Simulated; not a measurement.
Isolated molecules relaxed with PBE0-D4/def2-TZVP; ΔE leaves out vibrations. CBS: MP2 limit from def2 TZ/QZ plus the TZ coupled-cluster correction, frozen cores. Functionals use def2-TZVPP. B3LYP here is the variant with VWN-RPA as its local correlation; programs differ in this. For Ge outer-core shells are correlated without core-valence functions, which leaves a few kJ/mol of doubt a bond. Scalar relativity is left out up to krypton. One conformer a species, not always the lowest.

Reaction (cleavage of the Si–Ge bond): `C[O][GeH]([CH3])[SiH3]` + `NC(N)O` → `NC(O)N[SiH3]` + `C[O][GeH2][CH3]`

CCSD(T)/CBS gives -32.9 kJ/mol.

Task: Another level gave -17.1 kJ/mol. Which?
A. B3LYP/def2-TZVPP
B. PBE-D4/def2-TZVPP
C. BHLYP-D4/def2-TZVPP
D. HF/def2-TZVPP

Result: B. PBE-D4 -17.1, B3LYP -32.6, BHLYP-D4 -37.9, HF/def2-TZVPP -50.4 kJ/mol.

Task: What do rigid-rotor, harmonic-oscillator terms from PBE0-D4/def2-TZVP frequencies (298.15 K, 1 bar) make of the CCSD(T)/CBS value? (An estimate is asked.)

Result: the program gave: ΔZPE = -5.6 kJ/mol, ΔH = -40.3 kJ/mol, ΔS = -8 J/(mol·K), ΔG = -37.9 kJ/mol.

Largest T1 diagnostic among the species: 0.012.

At CCSD(T), def2-SVP lies −5.2 kJ/mol from the extrapolated value and def2-TZVPP −1.2 kJ/mol. In def2-TZVPP, CCSD(T) changes the Hartree–Fock value by +16.3 kJ/mol (the triples alone add +2.0 kJ/mol) and MP2 changes it by +11.3 kJ/mol.

CCSD(T)/CBS has its own doubt, a few kJ/mol and more with outer-core shells, so smaller differences from it don't rank the levels.

Wall-clock times of runs on species here (10 to 15 atoms): PBE-D4/def2-TZVPP single point (4 runs), 1.6 to 8 s each on 2 to 4 threads; PBE0-D4/def2-TZVP vibrational analysis (4 runs), 78 s to 4.6 min each on 2 to 4 threads, plus one NVIDIA H100 GPU for one of the runs. They ran on various AMD EPYC, Arm Neoverse and Intel Xeon processors (where recorded). Some hosts and some GPUs were shared, so the times are rough. The program was a development build.
